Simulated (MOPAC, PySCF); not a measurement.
(CH3Sn)4O6, neutral singlet in the gas phase. In the def2 sets core potentials replace the inner electrons of Sn.

Z-matrix (Å, degrees):
```
Sn
O 1 1.9847
O 1 1.9849 2 104.60
Sn 3 1.9850 1 118.43 2 -54.94
O 4 1.9847 3 104.61 1 54.93
O 1 1.9850 2 104.63 3 -109.78
Sn 6 1.9849 1 118.44 2 54.86
O 7 1.9847 6 104.64 1 -54.85
O 7 1.9850 8 104.65 5 -24.77
Sn 5 1.9850 4 118.50 3 -54.86
C 10 2.1179 5 114.00 4 179.95
H 11 1.0976 10 108.88 5 60.19
H 11 1.0976 12 110.06 10 -119.27
H 11 1.0976 12 110.06 13 -121.47
C 7 2.1183 8 113.93 10 -179.99
H 15 1.0976 7 108.75 8 -120.22
H 15 1.0976 16 110.20 7 119.11
H 15 1.0976 16 110.20 17 121.83
C 1 2.1184 2 113.96 10 -179.99
H 19 1.0977 1 108.69 2 122.62
H 19 1.0977 20 110.21 1 119.09
H 19 1.0977 20 110.20 21 121.84
C 4 2.1185 5 113.96 10 -179.95
H 23 1.0978 4 108.72 5 -6.66
H 23 1.0979 24 110.21 4 119.04
H 23 1.0979 24 110.20 25 121.84
```
Charge 0, multiplicity 1.

All levels are single points at this geometry (PBE0-D3(BJ)/def2-SVP); Pople sets use spherical d functions. Orbital energies aren't observables, and empty levels follow the basis.

PM6 in MOPAC gives HOMO (eV) = -10.88.

Question: Estimate the HOMO (eV) from each of these levels: B3LYP-D3(BJ)/def2-SVP in PySCF; PBE-D3(BJ)/def2-SVP in PySCF; ωB97X-D3(BJ)/def2-SVP in PySCF; B3LYP/6-31G* (LANL2DZ on Sn) in PySCF; PBE/6-31G* (LANL2DZ on Sn) in PySCF; HF/6-31G* (LANL2DZ on Sn) in PySCF; PM3 in MOPAC; PM7 in MOPAC.

Answer: 
| level | HOMO (eV) |
|---|---|
| B3LYP-D3(BJ)/def2-SVP in PySCF | -7.35 |
| PBE-D3(BJ)/def2-SVP in PySCF | -5.96 |
| ωB97X-D3(BJ)/def2-SVP in PySCF | -10.15 |
| B3LYP/6-31G* (LANL2DZ on Sn) in PySCF | -7.32 |
| PBE/6-31G* (LANL2DZ on Sn) in PySCF | -5.92 |
| HF/6-31G* (LANL2DZ on Sn) in PySCF | -11.38 |
| PM3 in MOPAC | -10.77 |
| PM7 in MOPAC | -9.77 |
